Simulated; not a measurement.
Gas-phase electronic energies from the program, PBE0-D4/def2-TZVP geometries. CBS: MP2 limit from def2 TZ/QZ plus the TZ coupled-cluster correction, frozen cores. DFT in def2-TZVPP. B3LYP here is the variant with VWN-RPA as its local correlation; programs differ in this. HSE06 is defined as in plane-wave codes. One conformer a species, not always the lowest.

Reaction (isomerisation): `CCB(C)O` → `CBCCO`

```json
{"level": "B3LYP-D4", "ΔE (kcal/mol)": "54.1", "difference from CCSD(T)/CBS": "-0.6"}
{"level": "r2SCANh-D4", "ΔE (kcal/mol)": "55.0", "difference from CCSD(T)/CBS": "0.3"}
{"level": "r2SCAN0-D4", "ΔE (kcal/mol)": "55.0", "difference from CCSD(T)/CBS": "0.3"}
{"level": "BHLYP-D4", "ΔE (kcal/mol)": "54.3", "difference from CCSD(T)/CBS": "-0.4"}
{"level": "CAM-B3LYP-D4", "ΔE (kcal/mol)": "54.4", "difference from CCSD(T)/CBS": "-0.3"}
{"level": "ωB97X-V", "ΔE (kcal/mol)": "53.2", "difference from CCSD(T)/CBS": "-1.5"}
{"level": "B2PLYP", "ΔE (kcal/mol)": "54.8", "difference from CCSD(T)/CBS": "0.1"}
{"level": "revPBE", "ΔE (kcal/mol)": "52.8", "difference from CCSD(T)/CBS": "-1.9"}
{"level": "BLYP", "ΔE (kcal/mol)": "53.3", "difference from CCSD(T)/CBS": "-1.4"}
{"level": "r2SCAN0", "ΔE (kcal/mol)": "55.0", "difference from CCSD(T)/CBS": "0.3"}
{"level": "HSE06", "ΔE (kcal/mol)": "53.9", "difference from CCSD(T)/CBS": "-0.8"}
{"level": "LC-ωPBE", "ΔE (kcal/mol)": "54.3", "difference from CCSD(T)/CBS": "-0.4"}
{"level": "HF/def2-SVP", "ΔE (kcal/mol)": "54.4", "difference from CCSD(T)/CBS": "-0.3"}
{"level": "HF/def2-QZVPP", "ΔE (kcal/mol)": "52.7", "difference from CCSD(T)/CBS": "-2.0"}
{"level": "MP2/def2-QZVPP", "ΔE (kcal/mol)": "56.0", "difference from CCSD(T)/CBS": "1.3"}
{"level": "MP2/CBS(def2)", "ΔE (kcal/mol)": "56.0", "difference from CCSD(T)/CBS": "1.3"}
{"level": "CCSD(T)/CBS", "ΔE (kcal/mol)": "54.7", "difference from CCSD(T)/CBS": "0"}
```

Largest T1 diagnostic among the species: 0.011.

Leaving LDA and LC-ωPBE aside and taking each functional with its dispersion term where it has one, the values, not all of them listed here, spread over 2.2 kcal/mol, from revPBE-D4 to B97M-V. LDA lies +1.7 kcal/mol from PBE without D4. In def2-TZVPP, CCSD(T) changes the Hartree–Fock value by +2.1 kcal/mol (the triples alone add +0.3 kcal/mol) and MP2 changes it by +3.4 kcal/mol. At CCSD(T), def2-SVP lies +2.9 kcal/mol from the extrapolated value and def2-TZVPP +0.2 kcal/mol.

CCSD(T)/CBS has its own doubt, a few kJ/mol and more with outer-core shells, so smaller differences from it don't rank the levels.

Wall times of runs on species here (14 atoms): revPBE-D4/def2-TZVPP single point (2 runs), 1.8 to 2.1 s each; LC-wPBE/def2-TZVPP single point, 2.8 s; r2SCAN0-D4/def2-TZVPP single point (2 runs), 4 to 4.9 s each; CCSD(T)/def2-SVP single point (2 runs), 6 to 8 s each; MP2/def2-QZVPP single point (2 runs), 22 to 31 s each; CCSD(T)/def2-TZVPP single point (2 runs), 2.4 to 4.1 min each. They ran on 4 threads of Arm Neoverse V2 or virtual AMD Turin. The hosts were shared, so the times are rough. The program was a development build.
